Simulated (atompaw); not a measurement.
# Cutoff test, At, PAW (atompaw)

astatine, PAW, made with atompaw 4.2.0.5 (PBEsol, scalar-relativistic). Core [Xe] 4f14 5d10, reference 6s1.5 6p5.5. Waves: 6s (bound): rc 1.75 bohr; 6s channel at 0.75 Ry: rc 2.65 bohr; 6p (bound): rc 2.65 bohr; 6p channel at 1.9 Ry: rc 2.65 bohr; 6d channel at 0.25 Ry: rc 2.55 bohr; 6d channel at 2.7 Ry: rc 2.65 bohr. Local part: bessel scheme, radius 2.25 bohr. Core correction: smooth core density matched at 1.60 bohr. Augmentation charge: besselshape compensation charge, radius 2.20 bohr; PAW radius 2.65 bohr; waves and projectors: modrrkj vanderbiltortho.

The pseudo-atom Hamiltonian at the reference potential is diagonalised in spherical Bessel functions j_l(qr) that vanish at 20 bohr, with q² up to the cutoff. All-electron valence levels (Ry): 6s -1.4638, 6p -0.5151.

Task: How do the lowest levels (Ry) of each channel move with the cutoff, and are there ghosts?

Result:

```json
{"cutoff (Ry)": "8", "s #1": "-1.4450", "s #2": "-0.0478", "p #1": "-0.5150", "p #2": "0.0276", "d #1": "0.0597", "d #2": "0.1297", "f #1": "0.1143", "f #2": "0.2392", "Σ f·Δε (mRy)": "28.7"}
{"cutoff (Ry)": "10", "s #1": "-1.4504", "s #2": "-0.0478", "p #1": "-0.5150", "p #2": "0.0276", "d #1": "0.0597", "d #2": "0.1296", "f #1": "0.1143", "f #2": "0.2392", "Σ f·Δε (mRy)": "20.5"}
{"cutoff (Ry)": "15", "s #1": "-1.4610", "s #2": "-0.0479", "p #1": "-0.5151", "p #2": "0.0276", "d #1": "0.0597", "d #2": "0.1296", "f #1": "0.1143", "f #2": "0.2392", "Σ f·Δε (mRy)": "4.1"}
{"cutoff (Ry)": "18", "s #1": "-1.4619", "s #2": "-0.0479", "p #1": "-0.5151", "p #2": "0.0276", "d #1": "0.0597", "d #2": "0.1296", "f #1": "0.1143", "f #2": "0.2392", "Σ f·Δε (mRy)": "2.9"}
{"cutoff (Ry)": "21", "s #1": "-1.4621", "s #2": "-0.0479", "p #1": "-0.5151", "p #2": "0.0276", "d #1": "0.0597", "d #2": "0.1296", "f #1": "0.1143", "f #2": "0.2392", "Σ f·Δε (mRy)": "2.6"}
{"cutoff (Ry)": "25", "s #1": "-1.4626", "s #2": "-0.0479", "p #1": "-0.5151", "p #2": "0.0276", "d #1": "0.0597", "d #2": "0.1296", "f #1": "0.1143", "f #2": "0.2392", "Σ f·Δε (mRy)": "1.8"}
{"cutoff (Ry)": "35", "s #1": "-1.4636", "s #2": "-0.0479", "p #1": "-0.5151", "p #2": "0.0276", "d #1": "0.0597", "d #2": "0.1296", "f #1": "0.1143", "f #2": "0.2392", "Σ f·Δε (mRy)": "0.3"}
{"cutoff (Ry)": "40", "s #1": "-1.4636", "s #2": "-0.0479", "p #1": "-0.5151", "p #2": "0.0276", "d #1": "0.0597", "d #2": "0.1296", "f #1": "0.1143", "f #2": "0.2392", "Σ f·Δε (mRy)": "0.3"}
{"cutoff (Ry)": "400", "s #1": "-1.4638", "s #2": "-0.0479", "p #1": "-0.5151", "p #2": "0.0276", "d #1": "0.0597", "d #2": "0.1296", "f #1": "0.1143", "f #2": "0.2392", "Σ f·Δε (mRy)": "0.0"}
```

Result: no extra level below or beside the all-electron valence levels (s, p, d, f tested); 10 mRy is reached at 15 Ry and 1 mRy at 30 Ry.

The atompaw run behind this took 6.5 s (wall time) on one thread (processor not recorded).
